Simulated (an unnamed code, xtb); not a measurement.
One start relaxed at several levels (xtb for GFN2-xTB, else the unnamed code in def2-TZVP; correlated levels with the program's default frozen cores; the unnamed code runs unrestricted): Be(Me) (intended: SMILES [Be][CH3]), bond C2-H3 stretched by 1.4 A.

```xyz
5

Be     0.2213    -1.7670     0.0213
C     -0.2386    -0.0860     0.0511
H      1.6689     1.4545    -0.3832
H     -0.6587     0.2301     1.0067
H     -0.9929     0.1684    -0.6959
```
Charge 0, spin multiplicity 2.

Bonds are judged by distance (1.2 times the sum of covalent radii, 1.32 for bridging hydrogen, 1.5 where pieces are held stiffly; atoms across a flat four-ring of two O, N, S or halogen bridges, and doubly bridged s-block atoms, are not joined).

The multiplicity alone is fixed; the levels may sit in different spatial states.

```json
[
 {"level": "GFN2-xTB", "first stationary point": "minimum", "lowering from it (kcal/mol)": "0.0", "final structure": "[BeH][CH2]", "point group": "C2v", "Be–C bonds (Å)": "1.668", "C–H bonds (Å)": "1.085", "lowest mode (cm⁻¹)": "285", "rough cost (core-s, shared machine)": "-"},
 {"level": "HF", "first stationary point": "minimum", "lowering from it (kcal/mol)": "0.0", "final structure": "same bonds", "point group": "C3v", "Be–C bonds (Å)": "1.701", "C–H bonds (Å)": "1.089", "lowest mode (cm⁻¹)": "626", "rough cost (core-s, shared machine)": "6"},
 {"level": "CAM-B3LYP", "first stationary point": "minimum", "lowering from it (kcal/mol)": "0.0", "final structure": "same bonds", "point group": "C3v", "Be–C bonds (Å)": "1.681", "C–H bonds (Å)": "1.094", "lowest mode (cm⁻¹)": "584", "rough cost (core-s, shared machine)": "20"},
 {"level": "MP2", "first stationary point": "minimum", "lowering from it (kcal/mol)": "0.0", "final structure": "same bonds", "point group": "C3v", "Be–C bonds (Å)": "1.695", "C–H bonds (Å)": "1.094", "lowest mode (cm⁻¹)": "578", "rough cost (core-s, shared machine)": "20"},
 {"level": "CCSD(T)", "first stationary point": "minimum", "lowering from it (kcal/mol)": "0.0", "final structure": "same bonds", "point group": "C3v", "Be–C bonds (Å)": "1.701", "C–H bonds (Å)": "1.098", "lowest mode (cm⁻¹)": "580", "rough cost (core-s, shared machine)": "300"}
]
```

GFN2-xTB: The intended structure (SMILES [Be][CH3]) lies 13.4 kcal/mol higher at this level.
GFN2-xTB: This xTB method has no spin polarisation; the multiplicity only sets the occupations.
HF, CAM-B3LYP: At the end point <S²> = 0.75.
MP2, CCSD(T): At the end point <S²> of the reference = 0.75.
MP2, CCSD(T): Frozen core orbitals: 1, fewer than the noble-gas cores hold.
